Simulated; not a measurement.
Reactions of `C=CB(Cl)CO`.

Gas-phase electronic energies from the program, PBE0-D4/def2-TZVP geometries. CBS: MP2 limit from def2 TZ/QZ plus the TZ coupled-cluster correction, frozen cores. This one scheme is used for every species. Each species was taken in one conformer, which may not be the lowest.

(1) Order these by ΔE at CCSD(T)/CBS, lowest first. (Estimate.)
A. `C=CB(Cl)CO` + `OCc1ccccc1` → `C=COCc1ccccc1` + `OCBCl`
B. `C=CB(Cl)CO` + `OC(F)F` → `OCC(O)(F)F` + `C=CBCl`
C. `C=CB(Cl)CO` + `[SiH3]S` → `OCS[SiH3]` + `C=CBCl`
D. `C=CB(Cl)CO` + `OBO` → `C=COBO` + `OCBCl`

Largest T1 diagnostic: 0.013, for `C=COBO`.

## Answers

(1) B (+0.07 eV), C (+0.39 eV), A (+0.78 eV), D (+0.99 eV).

Wall times of runs on species here: PBE0-D4/def2-TZVP vibrational analysis (7 runs), 28 s to 9 min each. They ran on 2 threads of various AMD EPYC and Arm Neoverse processors (where recorded), plus one NVIDIA H100 GPU for one of the runs. Some shared hosts and GPUs; development build.
